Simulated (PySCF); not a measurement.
Species: C₂H₅F₃SSi.
SMILES with atom numbers: `[F:1][C:2]([F:3])([F:4])[S:5][CH2:6][SiH3:7]` (hydrogens: H8, H9 on C6; H10, H11, H12 on Si7)

Geometry (GFN2-xTB, Å), atoms numbered from 1 in this order:
```
atom  x, y, z in Å
F1    -1.1310    0.4356    1.8588
C2    -1.7395    0.3142    0.6754
F3    -3.0492    0.2892    0.8962
F4    -1.4755    1.4410   -0.0017
S5    -1.2169   -1.1769   -0.2155
C6     0.5739   -1.1002    0.1027
Si7    1.4332    0.5020   -0.5117
H8     0.9481   -1.9672   -0.4380
H9     0.7209   -1.2840    1.1657
H10    0.8498    0.8531   -1.8021
H11    2.8460    0.1429   -0.6235
H12    1.2416    1.5496    0.4856
```

Theory: TDDFT B3LYP/def2-SVPD, vertical, gas phase, core orbitals frozen in the response in PySCF.

Transition dipole moments from the ground state, in atomic units and in the frame of the coordinates above (overall signs are arbitrary), for the states with f of 0.002 or more among the lowest 7:

```json
{"state": "S1", "E (eV)": "5.308", "μx": "0.131", "μy": "0.114", "μz": "-0.046"}
{"state": "S2", "E (eV)": "6.402", "μx": "0.193", "μy": "0.124", "μz": "-0.244"}
{"state": "S3", "E (eV)": "6.601", "μx": "0.034", "μy": "0.171", "μz": "-0.095"}
{"state": "S4", "E (eV)": "6.923", "μx": "-0.290", "μy": "-0.160", "μz": "0.140"}
{"state": "S5", "E (eV)": "7.231", "μx": "0.345", "μy": "0.310", "μz": "-0.058"}
{"state": "S6", "E (eV)": "7.297", "μx": "0.079", "μy": "0.157", "μz": "-0.098"}
{"state": "S7", "E (eV)": "7.436", "μx": "-0.355", "μy": "-0.203", "μz": "-0.078"}
```

(1) What oscillator strength does each state have?

(2) Which bond between heavy atoms lies closest to the direction of the S5 transition dipole?

(3) What angle do the transition dipoles of S5 and S7 make?

(4) How is the summed strength of these states shared among x, y and z?

(5) What peak molar absorption coefficient would the strongest computed level give as a lone Gaussian band 0.5 eV wide at half height?

## Answers

(1) f = (2/3) ΔE |μ|² with ΔE in hartree (27.2114 eV).

```json
{"state": "S1", "|μ|² (au)": "0.032", "|μ| (D)": "0.46", "f": "0.004"}
{"state": "S2", "|μ|² (au)": "0.112", "|μ| (D)": "0.85", "f": "0.018"}
{"state": "S3", "|μ|² (au)": "0.039", "|μ| (D)": "0.50", "f": "0.006"}
{"state": "S4", "|μ|² (au)": "0.130", "|μ| (D)": "0.92", "f": "0.022"}
{"state": "S5", "|μ|² (au)": "0.219", "|μ| (D)": "1.19", "f": "0.039"}
{"state": "S6", "|μ|² (au)": "0.041", "|μ| (D)": "0.51", "f": "0.007"}
{"state": "S7", "|μ|² (au)": "0.173", "|μ| (D)": "1.06", "f": "0.032"}
```

(2) C6–Si7, at 22° from it; next C2–F4 and C2–F3 at 40°.

(3) |cos θ| = |μa·μb| / (|μa| |μb|) = 0.93, so θ ≈ 22° (taken between 0 and 90°, since the signs are arbitrary).

(4) (2/3) Σ ΔE μα² gives 0.068 for x, 0.042 for y and 0.018 for z, 0.128 in all.

(5) ε(max) = 2.175×10⁸ f / FWHM, with the width in cm⁻¹. S5: 2.175×10⁸ × 0.0388 / 4033 ≈ 2100 L mol⁻¹ cm⁻¹.

One conformer stands for the species.

Time and hardware: the TDDFT B3LYP/def2-SVPD run behind this (12 atoms in its input) took 48 s of wall time on one thread of Arm Neoverse V1, with a peak memory of 0.82 GiB. The host was shared with other jobs.
